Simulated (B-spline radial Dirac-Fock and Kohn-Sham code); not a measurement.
**Elastic scattering of 3 keV electrons by neutral berkelium**

The computed values come from a radial atomic solver: relativistic (Dirac) partial waves in the static field of the Dirac-Fock atom with Furness-McCarthy exchange, without polarisation or absorption potentials.

Input file task.json (cfg lists n, l and occupation; rrms is the nuclear radius in fm):

```json
{"items": [{
  "Z": 97,
  "q": 0,
  "cfg": [[1, 0, 2], [2, 0, 2], [2, 1, 6], [3, 0, 2], [3, 1, 6], [3, 2, 10], [4, 0, 2], [4, 1, 6], [4, 2, 10], [4, 3, 14], [5, 0, 2], [5, 1, 6], [5, 2, 10], [5, 3, 9], [6, 0, 2], [6, 1, 6], [7, 0, 2]],
  "A": 247,
  "rrms": 5.8153,
  "do": "elastic",
  "energies": [[3000, 0]],
  "theta": [0, 1, 2, 3, 5, 7, 10, 15, 20, 25, 30, 40, 50, 60, 70, 80, 90, 100, 110, 120, 130, 140, 150, 160, 170, 180]
}]}
```

Launch: `python xray2_run.py task.json out`

| θ (°) | dσ/dΩ (a₀²/sr) | Sherman function |
| --- | --- | --- |
| 0 | 435 | 0.000 |
| 1 | 373 | 0.000 |
| 2 | 251 | 0.000 |
| 3 | 153 | 0.000 |
| 5 | 60.6 | 0.000 |
| 7 | 27.6 | 0.000 |
| 10 | 10.0 | 0.001 |
| 15 | 3.11 | 0.007 |
| 20 | 1.44 | 0.008 |
| 25 | 0.796 | -0.003 |
| 30 | 0.485 | -0.027 |
| 40 | 0.226 | -0.047 |
| 50 | 0.137 | 0.046 |
| 60 | 0.0873 | 0.154 |
| 70 | 0.0508 | 0.113 |
| 80 | 0.0319 | -0.198 |
| 90 | 0.0361 | -0.305 |
| 100 | 0.0533 | -0.098 |
| 110 | 0.0597 | 0.085 |
| 120 | 0.0400 | 0.269 |
| 130 | 0.00959 | 0.676 |
| 140 | 0.0132 | -0.436 |
| 150 | 0.0898 | -0.203 |
| 160 | 0.231 | -0.098 |
| 170 | 0.371 | -0.042 |
| 180 | 0.429 | 0.000 |

Q: What integrated cross sections go with this distribution?

A: The total elastic cross section is 7.75 a₀², the first transport cross section 0.974 a₀² and the second, weighted with (3/2) sin²θ, 1.02 a₀². The mean deflection is ⟨1 − cos θ⟩ = 0.126, and 5.3 % of the collisions scatter beyond 90°.

On this grid of angles the cross section has minima near 80°, 130°.

Phase shifts modulo π (rad) for κ = −1 to −5: 0.827, -1.340, -0.011, 1.513, 0.229.
